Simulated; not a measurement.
Reactions of CH₇NSiZn (`N[CH]([SiH3])[ZnH]`).

Computed with an electronic-structure code on PBE0-D4/def2-TZVP structures; ΔE is electronic, products minus reactants. CCSD(T)/CBS adds triple-zeta CCSD(T) − MP2 to the extrapolated MP2 energy (def2 sets, frozen cores). This one scheme is used for every species, atoms too. DFT in def2-TZVPP. No spin–orbit coupling; open shells (•) take unrestricted orbitals. Spin–orbit coupling would lower the free atoms: a little for C, Si. Bonds to Ga, Mg, Zn are less sure, by a few kJ/mol each and by 10 to 20 or more in all where they break to atoms, as the def2 sets lack core-valence functions. Scalar relativity is left out up to krypton. Each species was taken in one conformer, which may not be the lowest.

| reaction | PBE0-D4 (eV) | PBE-D4 (eV) |
| --- | --- | --- |
| `N[CH]([SiH3])[ZnH]` + H₂ → `N[CH2][ZnH]` + SiH₄ | -0.26 | -0.19 |
| `N[CH]([SiH3])[ZnH]` + `N=CO` → `O/C=[N]/[ZnH]` + `NC[SiH3]` | -0.54 | -0.50 |
| `N[CH]([SiH3])[ZnH]` + H₂ → `[ZnH2]` + `NC[SiH3]` | -0.48 | -0.37 |
| `N[CH]([SiH3])[ZnH]` → C• + 7 H• + N• + Si• + Zn (atom) | 33.50 | 33.93 |
| `N[CH]([SiH3])[ZnH]` + `[AlH2][SiH3]` → `[AlH2][SiH2][SiH3]` + `N[CH2][ZnH]` | -0.26 | -0.25 |
| `N[CH]([SiH3])[ZnH]` + `NBOCN` → `NC[O][ZnH]` + `NBC(N)[SiH3]` | 0.30 | 0.29 |
| `N[CH]([SiH3])[ZnH]` + `CO[CH2][GaH2]` → `CO[CH2][GaH][ZnH]` + `NC[SiH3]` | -0.81 | -0.77 |
| `N[CH]([SiH3])[ZnH]` + `[OH][Mg][SH]` → `[SiH3][O][Mg][SH]` + `N[CH2][ZnH]` | -1.20 | -1.11 |
| `N[CH]([SiH3])[ZnH]` + `OC(O)(O)F` → `OC(O)(F)O[SiH3]` + `N[CH2][ZnH]` | -0.84 | -0.76 |
| `N[CH]([SiH3])[ZnH]` + `NC(N)=O` → `NC(=O)N[SiH3]` + `N[CH2][ZnH]` | -0.53 | -0.46 |

Problem. Give the CCSD(T)/CBS values in the same order. (An estimate is asked.)

Solution. The program gave: -0.27, -0.58, -0.43, 33.59, -0.18, 0.27, -0.77, -1.33, -0.95, -0.62 eV.

Largest T1 diagnostic: 0.017, for Zn (atom).

Wall times of runs on species here (2 to 14 atoms): PBE0-D4/def2-TZVPP single point (21 runs), 0.05 to 4 s each on 2 to 4 threads, plus one NVIDIA H100 GPU for one of the runs; PBE0-D4/def2-TZVP vibrational analysis (15 runs), 0.15 s to 2.3 min each on 2 to 4 threads. They ran on various AMD EPYC, Arm Neoverse and Intel Xeon processors (where recorded). Some hosts and some GPUs were shared, and the program was a development build.
